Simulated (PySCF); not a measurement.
Input for PySCF:
```python
from pyscf import gto, scf, dft, solvent

mol = gto.Mole()
mol.atom = '''
    Si    1.197998    0.096333   -0.619249
    Cl    2.140281   -0.017754    1.147637
    O    -0.344816   -0.233446   -0.344235
    B    -1.663277   -0.062436   -0.271944
    C    -2.560940   -1.250753    0.282059
    C    -2.320471    1.307776   -0.740937
    H     1.396158    1.441676   -1.152538
    H     1.650824   -0.961257   -1.512714
    H    -2.790242   -1.074224    1.332120
    H    -3.513787   -1.326014   -0.235075
    H    -2.060243   -2.213549    0.223336
    H    -1.606643    2.127550   -0.757939
    H    -2.707651    1.198357   -1.753078
    H    -3.161788    1.598233   -0.117585
'''
mol.basis = '6-31g'
mol.charge = 0
mol.spin = 0
mol.verbose = 4
mol.build()

mf = dft.RKS(mol)
mf.xc = 'm062x'
mf = mf.PCM()
mf.with_solvent.method = 'IEF-PCM'
mf.with_solvent.eps = 35.688
mf.with_solvent.vdw_scale = 1.0
mf.kernel()
```

**Question.** What total energy does M062X/6-31G, IEF-PCM(acetonitrile) (PySCF) give?

**Answer.** -930.6587 Eh

**Question.** Estimate the Mulliken (on the basis functions themselves) charges in atom order that M062X/6-31G, IEF-PCM(acetonitrile) returns for this input.

**Answer.** Si1 0.98, Cl2 -0.35, O3 -0.84, B4 0.77, C5 -0.69, C6 -0.70, H7 -0.09, H8 -0.08, H9 0.18, H10 0.16, H11 0.16, H12 0.16, H13 0.18, H14 0.17

**Question.** Give the HOMO energy at the level M062X/6-31G, IEF-PCM(acetonitrile).

**Answer.** -8.75 eV

**Question.** What HOMO-LUMO gap does M062X/6-31G, IEF-PCM(acetonitrile) give?

**Answer.** 10.16 eV

**Question.** Predict the nuclear repulsion energy from M062X/6-31G, IEF-PCM(acetonitrile).

**Answer.** 344.2668 Eh

**Question.** Estimate the number of basis functions that M062X/6-31G, IEF-PCM(acetonitrile) returns for this input.

**Answer.** 78
